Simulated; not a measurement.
Md I, 101 electrons, occupied as [Rn] 5f13 7s2. Method: Dirac Kohn-Sham, LDA (Slater exchange, VWN5 correlation), spin-unpolarised, spherical densities, finite nucleus; open shells fill j = l - 1/2 first; Fermi nuclear charge, rms radius 5.89 fm (estimated from 0.836 A^(1/3) + 0.57 fm); computed with a radial shooting solver on a logarithmic mesh with Libxc functionals.

Radial electron density D(r) = 4 pi r^2 rho(r):

```
   r/bohr * D(r) (the largest magnitude, 200, reaches the edge; | marks zero)
 0.001533 |                *
 0.002112 |                       *
 0.002908 |                              *
 0.004005 |                                      *
 0.005515 |                                           *
 0.007595 |                                             *
  0.01054 |                                          *
  0.01452 |                                       *
     0.02 |                                         *
  0.02754 |                                                 *
  0.03792 |                                                      *
  0.05222 |                                               *
  0.07192 |                                             *
  0.09984 |                                                      *
   0.1375 |                                            *
   0.1893 |                                   *
   0.2607 |                                        *
   0.3591 |                        *
   0.4945 |              *
   0.6865 |            *
   0.9453 |       *
    1.302 |   *
    1.793 | *
    2.469 |*
      3.4 *
     4.72 *
      6.5 *
    8.951 *
    12.33 *
```

D(r) has 4 maxima, at r = 0.00730, 0.0367, 0.104, 0.251 bohr, and minima at 0.0157, 0.0643, 0.180 bohr, inside which lie 2.13, 10.76, 30.26 electrons.

Run time: the run behind this took 0.2 s (wall time) on one thread (processor not recorded).
